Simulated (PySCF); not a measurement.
Here is a job for PySCF.
```python
from pyscf import gto, scf, solvent

mol = gto.Mole()
mol.atom = '''
    O    -0.008741    1.098296    0.016436
    H    -0.944582    1.335065    0.004393
    Cl    0.059677   -0.595379   -0.007993
'''
mol.basis = 'aug-cc-pvdz'
mol.charge = 0
mol.spin = 0
mol.verbose = 4
mol.build()

mf = scf.RHF(mol)
mf = mf.PCM()
mf.with_solvent.method = 'IEF-PCM'
mf.with_solvent.eps = 35.688
mf.with_solvent.vdw_scale = 1.4
mf.kernel()
mf.analyze()
```

What number of basis functions does HF/aug-cc-pVDZ, IEF-PCM(acetonitrile) in PySCF give?

59

Give the HOMO energy at the level HF/aug-cc-pVDZ, IEF-PCM(acetonitrile).

-12.13 eV
